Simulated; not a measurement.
Reactions of CH₅SSb, SMILES `S[CH2][SbH2]`.

Program: an electronic-structure code. Geometries: PBE0-D4/def2-TZVP. ΔE: electronic, gas phase. CCSD(T)/CBS adds triple-zeta CCSD(T) − MP2 to the extrapolated MP2 energy (def2 sets, frozen cores). This one scheme is used for every species. DFT in def2-TZVPP. Elements past krypton have def2 core potentials. For I, Sb outer-core shells are correlated without core-valence functions, which leaves a few kJ/mol of doubt a bond. Each species was taken in one conformer, which may not be the lowest.

| reaction | CCSD/CBS(def2) (eV) | ωB97M-V (eV) | r2SCAN-D4 (eV) | B2PLYP (eV) |
| --- | --- | --- | --- | --- |
| `S[CH2][SbH2]` + `CCS` → `C[CH](S)[SbH2]` + CH₃SH | 0.01 | 0.01 | 0.00 | 0.03 |
| `S[CH2][SbH2]` + `N[SiH3]` → `N[SiH2][SbH2]` + CH₃SH | -0.62 | -0.63 | -0.69 | -0.62 |
| `S[CH2][SbH2]` + `N=CBO` → `OB/C=N/CS` + `[SbH3]` | 0.33 | 0.26 | 0.20 | 0.23 |
| `S[CH2][SbH2]` + `C=C=N` → `C=C=[N][SbH2]` + CH₃SH | -0.33 | -0.35 | -0.39 | -0.43 |
| `S[CH2][SbH2]` + `O=CO` → `O=COCS` + `[SbH3]` | 0.58 | 0.48 | 0.46 | 0.49 |
| `S[CH2][SbH2]` + `OBO` → `O[B](O)[SbH2]` + CH₃SH | -0.13 | -0.16 | -0.18 | -0.14 |
| `S[CH2][SbH2]` + HI → `[SbH2][I]` + CH₃SH | -1.25 | -1.23 | -1.28 | -1.26 |

(1) Give the CCSD(T)/CBS values in the same order. (Estimate.)

Largest T1 diagnostic: 0.016, for `O=CO`.

Results:

(1) The program gave: -0.01, -0.61, 0.34, -0.33, 0.59, -0.12, -1.22 eV.

Wall times of runs on species here (2 to 12 atoms): PBE0-D4/def2-TZVPP single point (17 runs), 0.35 to 4.9 s each; PBE0-D4/def2-TZVP vibrational analysis (14 runs), 3.5 s to 3 min each. They ran on 2 to 4 threads of various AMD EPYC, Arm Neoverse and Intel Xeon processors (where recorded). Some hosts were shared, and the program was a development build.
